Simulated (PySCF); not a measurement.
C4H13N2Si, doublet, geometry from GFN2-xTB. Base run: MP2/3-21G run with PySCF.

Input for PySCF:
```python
from pyscf import gto, scf, mp

mol = gto.M(
    atom='''
C    -1.439299   -0.602101   -1.258748
C    -1.114526    0.202991   -0.002105
C    -1.975877    1.476107    0.026915
C    -1.420860   -0.634183    1.251178
N     0.264887    0.604909   -0.028628
Si    1.650630   -0.409588   -0.385453
N     2.722996   -0.154772    0.867013
H    -1.144540   -0.042784   -2.142605
H    -0.908360   -1.549382   -1.257359
H    -2.506510   -0.803962   -1.308653
H    -3.031913    1.218756    0.023130
H    -1.765249    2.059331    0.921269
H    -1.761201    2.089940   -0.844718
H    -0.807859   -1.531499    1.252609
H    -2.470173   -0.918155    1.270514
H    -1.193868   -0.064520    2.149636
H     0.453838    1.288770    0.690413
H     1.234267   -1.816970   -0.241234
H     1.904906   -0.137262   -1.806475
H     3.676029    0.134125    0.717691
''',
    basis='3-21g',
    charge=0,
    spin=1,
    verbose=4,
)

mf = scf.UHF(mol)
mf.kernel()

pt = mp.MP2(mf)
pt.kernel()
print('E(MP2) = %.10f' % pt.e_tot)
```

Each row names what was changed in the base input (with any setting that the change needs).

| change | ΔE vs base (mEh) | MP2 correlation (Eh) | basis functions | core-seconds (rough) | outcome |
|---|---|---|---|---|---|
| base | 0.000 | -0.62222 | 93 | 6 | converged |
| frozen = 12 | [?] | [?] | 93 | 5 | converged |
| frozen = 10 | 15.986 | -0.60624 | 93 | 5 | converged |
| cart = on | 0.000 | -0.62222 | 93 | 7 | converged |
| method = ccsd | - | - | - | - | cut at the time limit |
| frozen = 11 | 16.762 | -0.60546 | 93 | 5 | converged |
| density fitting = JK and correlation | 0.491 | -0.62194 | 93 | 5 | converged |
| method = cisd | [?] | - | 93 | 70 | converged |

Question: What belongs in the gaps?

Answer: 
- frozen = 12, ΔE vs base (mEh): 53.539
- frozen = 12, MP2 correlation (Eh): -0.56868
- method = cisd, ΔE vs base (mEh): 50.816

Open shells are given as the SCF converged; they aren't shown to be the lowest states, and a large step between rows can be another state.
